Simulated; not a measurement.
Relaxed structures of CH5B2O (charge +1), closed shell (PBE0-D4/def2-TZVP; forces vanish, vibrations not checked; lower isomers may exist, and structures with a doubtful reference or unclear bonds are left out; Å). Program: an electronic-structure code. Basis: def2-TZVPP. Cores are frozen in the correlated methods.

Problem. Rank them by CCSD(T) energy, lowest first, and give each one's height above the lowest. Links in brackets join atoms within 1.22 times the sum of their covalent radii (1.1 for two metals). (An estimate is asked for; the value comes from the calculation.)
A.
CH₅B₂O ([BH2][O]1[BH][CH2]1), total charge +1
```
9
angstrom
B -0.6459 0.9873 -1.0842
B 0.2846 0.0049 1.3188
C 0.5134 -1.1589 0.3750
O -0.1048 0.2281 -0.0056
H -0.9896 2.0745 -0.7696
H -0.6767 0.4359 -2.1284
H -0.2273 -1.9442 0.2524
H 1.4624 -1.2971 -0.1355
H 0.2665 0.6434 2.3055
```
B.
CH₅B₂O ([BH2][B][CH][OH2]), total charge +1
```
9
angstrom
B -0.9905 1.2005 -1.4695
B -0.1588 0.2646 -0.4335
C 0.5654 -0.5869 0.4292
O 0.8892 -0.0840 1.7643
H -1.3419 2.2959 -1.1551
H -1.2526 0.7873 -2.5575
H 1.8431 0.0308 1.9304
H 0.9331 -1.5895 0.2549
H 0.4643 -0.5739 2.4924
```
C.
CH₅B₂O ([BH2][B]1[CH2][OH]1), total charge +1
```
9
angstrom
B -0.8069 1.1861 -1.1190
B 0.0348 0.1302 -0.1634
C 0.7785 -1.1139 0.2764
O 0.3841 0.0202 1.2463
H -0.2360 2.0961 -1.6338
H -1.9733 1.0292 -1.3055
H 0.2238 -2.0305 0.4616
H 1.8605 -1.1930 0.2799
H -0.2655 -0.1245 1.9574
```

Solution. By the calculation: A (0.000 eV), C (1.213 eV), B (2.735 eV). Heights count from the lowest.

The T1 diagnostic stays at or below 0.015.

For scale, one of the runs: CCSD(T)/def2-TZVPP, 194 basis functions, launched by `dft run in.yaml --threads 2 --pin off --events-out ev --progress --plain --max-ram 4352MiB`. The run took 17 s on 2 CPU threads of an Intel Xeon 6975P-C (shared host), with 2.4 GiB of host memory at its peak.
